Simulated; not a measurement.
Values are calculated unless marked as measured or tabulated.
Exchange energies: the exact (Fock) value of the Kohn-Sham orbitals and density-functional approximations, in hartree. Species: Ac2+ [Rn] 7s1; Ag37+ [Ne]; Rn [Rn]. Code: a radial shooting solver on a logarithmic mesh with Libxc functionals. Model: non-relativistic Kohn-Sham, PBE, spin-polarised, spherical densities, point nucleus. Every spin shell is full or empty, so the densities are truly spherical. Functionals are evaluated on that one density, not self-consistently.

\begin{tabular}{lrrr}
functional & Ac2+ & Ag37+ & Rn \\ \hline
exact & -408.069 & -76.9504 & -387.363 \\
LDA & -393.08 & -70.683 & -372.95 \\
B88 & -408.15 & -76.665 & -387.44 \\
PBE & -406.53 & -76.154 & -385.89 \\
PBEsol & -400.87 & -74.031 & -380.44 \\
OPTX & -416.08 & -76.952 & -394.83 \\
WC & -405.48 & -75.441 & -384.88 \\
AM05 & -393.81 & -71.536 & -373.65 \\
EV93 & -405.68 & -77.461 & -385.12 \\
APBE & -408.82 & -76.971 & -388.10 \\
TPSS & -406.06 & -76.810 & -385.49 \\
MS2 & -405.18 & -76.697 & -384.63 \\
Tao-Mo & -404.52 & -76.410 & -384.00 \\
TASK & -400.77 & -75.312 & -380.42 \\
\end{tabular}

Timing: 3 timed runs behind this took 0.08 to 0.29 s of wall time each, on one thread (processor not recorded).
